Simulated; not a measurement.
Intended: C3H9ClGe, charge +1, doublet, at a GFN2-xTB geometry (a state made from the parent by changing its charge; the spin is typed, not shown lowest), B3LYP/STO-3G run with an electronic-structure code.

The program was given this input:
Input:
```yaml
crystal:
  periodic: [false, false, false]
  atoms:
    - {symbol: C, position_ang: [-0.79832836, 1.63350543, -1.14258380]}
    - {symbol: Ge, position_ang: [-0.07027058, 0.02770126, -0.23231321]}
    - {symbol: C, position_ang: [1.63686824, -0.80349619, -1.04529117]}
    - {symbol: C, position_ang: [-1.24063450, -1.67354742, -0.27864399]}
    - {symbol: Cl, position_ang: [0.35549585, 0.40607379, 1.79514818]}
    - {symbol: H, position_ang: [-1.01299556, 1.42270273, -2.18754246]}
    - {symbol: H, position_ang: [-1.71450687, 1.95290625, -0.64724483]}
    - {symbol: H, position_ang: [-0.07725723, 2.44795046, -1.08345391]}
    - {symbol: H, position_ang: [1.96700529, -1.62399928, -0.41633254]}
    - {symbol: H, position_ang: [1.40104496, -1.13936210, -2.04979491]}
    - {symbol: H, position_ang: [2.36268877, 0.00504959, -1.05426793]}
    - {symbol: H, position_ang: [-1.35645007, -1.97312739, -1.31512114]}
    - {symbol: H, position_ang: [-2.18838683, -1.37102865, 0.15826585]}
    - {symbol: H, position_ang: [-0.76334571, -2.44955723, 0.31110930]}
basis:
  gaussian:
    orbitals: STO-3G
hamiltonian:
  xc: b3lyp
total_charge: 1
```

The log (banner, timings and long lists left out):

```
Functional definition: B3LYP
607 factors; integrals over basis functions are off by at most 4.9e-5 eV
mean field evaluation 1: about -71445.0080 eV, gradient 7.3e1 eV
mean field evaluation 2: about -71444.9516 eV, gradient 7.3e1 eV
mean field evaluation 4: about -71463.9709 eV, gradient 2.0e1 eV
mean field evaluation 8: about -71466.5242 eV, gradient 1.5e0 eV
mean field evaluation 16: about -71466.5333 eV, gradient 2.2e-3 eV
mean field evaluation 32: about -71465.9879 eV, gradient 8.3e-1 eV
mean field evaluation 64: about -71429.5187 eV, gradient 1.5e1 eV
mean field -71466.53333257 eV, -2626.3466582159 hartree, gradient 1.3e-5 eV, S^2 0.750000; 6 other end points of the search recorded, 0 dependent functions left out
reference -71466.53357759 eV, -2626.3466672199 hartree; 38, 37 occupied and 13, 14 virtual orbitals, 607 factors
Total energy: -71466.53357759 eV, -2626.3466672199 hartree
```

### Question
Diagnose this run.

### Answer
The magnetization block was left out for an open shell. The run ends without an error, but with the result of another method (restricted open-shell): -2626.34667 Eh against -2626.34730 Eh for the correct input (0.396 kcal/mol). Mend: spin_polarized with the unpaired electrons.
```diff
 total_charge: 1
+magnetization: {spin_polarized: true, initial_magnetization: 1}
```
